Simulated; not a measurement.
Reactions of `C[O][Sn]([OH])([Cl])[Cl]`.

Gas-phase electronic energies from the program, PBE0-D4/def2-TZVP geometries. CBS: MP2 limit from def2 TZ/QZ plus the TZ coupled-cluster correction, frozen cores. This one scheme is used for every species, atoms too. DFT in def2-TZVPP. B3LYP here is the variant with VWN-RPA as its local correlation; programs differ in this. Open shells (•) are unrestricted, without spin–orbit coupling. Spin–orbit coupling would lower the free atoms: a little for C, Cl, O; strongly for Sn. Elements past krypton have def2 core potentials. For Sn outer-core shells are correlated without core-valence functions, so the limit isn't a true one: a few kJ/mol of doubt a bond, and 10 to 20 or more in all where bonds break to atoms. Each species was taken in one conformer, which may not be the lowest.

```tsv
reaction	PBE-D4 (kcal/mol)	B3LYP-D4 (kcal/mol)
`C[O][Sn]([OH])([Cl])[Cl]` + H₂ → `C[O][SnH]([Cl])[Cl]` + H₂O	-0.9	-0.9
`C[O][Sn]([OH])([Cl])[Cl]` + H₂ → `C[O][SnH]([OH])[Cl]` + HCl	15.3	15.5
`C[O][Sn]([OH])([Cl])[Cl]` + H₂O → `[OH][Sn]([OH])([Cl])[Cl]` + CH₃OH	0.0	0.3
`C[O][Sn]([OH])([Cl])[Cl]` → C• + 2 Cl• + 4 H• + 2 O• + Sn•	834.8	807.6
`C[O][Sn]([OH])([Cl])[Cl]` + H₂ → `[OH][SnH]([Cl])[Cl]` + CH₃OH	-0.7	-0.4
`C[O][Sn]([OH])([Cl])[Cl]` + CH₄ → `[CH3][Sn]([OH])([Cl])[Cl]` + CH₃OH	4.3	5.3
```

(1) Give the CCSD(T)/CBS values in the same order. (Best estimate.)

Largest T1 diagnostic: 0.013, for `C[O][SnH]([OH])[Cl]`.

## Answers

(1) The calculation gave: -0.7, 15.7, 1.1, 825.3, 0.8, 4.7 kcal/mol.

Wall-clock times of runs on species here (2 to 10 atoms): PBE-D4/def2-TZVPP single point (11 runs), 0.1 to 8 s each on 2 to 4 threads, plus one NVIDIA H100 GPU for one of the runs; PBE0-D4/def2-TZVP relaxation (11 runs), 0.15 to 54 s each on 2 to 4 threads, plus one NVIDIA H100 GPU for 2 of the runs. They ran on various AMD EPYC, Arm Neoverse and Intel Xeon processors (where recorded). Some hosts and some GPUs were shared with other jobs. The program was a development build.
